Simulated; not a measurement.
A geometry optimisation was started from the structure below. TiH2, multiplicity 3.

```xyz
3

Ti    -0.0170    -0.0179    -0.3615
H      1.8452     0.0361     0.1437
H     -1.8282    -0.0182     0.2178
```
Charge 0, spin multiplicity 3.

Level of theory: r2SCANh/def2-TZVP, unrestricted.

After 6 energy evaluations the energy has fallen by 7.21 kcal/mol and the intended bonds are there, in a shape that is bent, 121°. The end point (C2v): minimum.

Final geometry:
```xyz
3

Ti    -0.0110    -0.0281    -0.5730
H      1.5319     0.0366     0.2560
H     -1.5209    -0.0085     0.3170
```

No other multiplicity that converged ends lower. At the end point <S²> = 2.03. Bonds are judged by distance (1.2 times the sum of covalent radii, 1.32 for bridging hydrogen, 1.5 where pieces are held stiffly; atoms across a flat four-ring of two O, N, S or halogen bridges, and doubly bridged s-block atoms, are not joined).
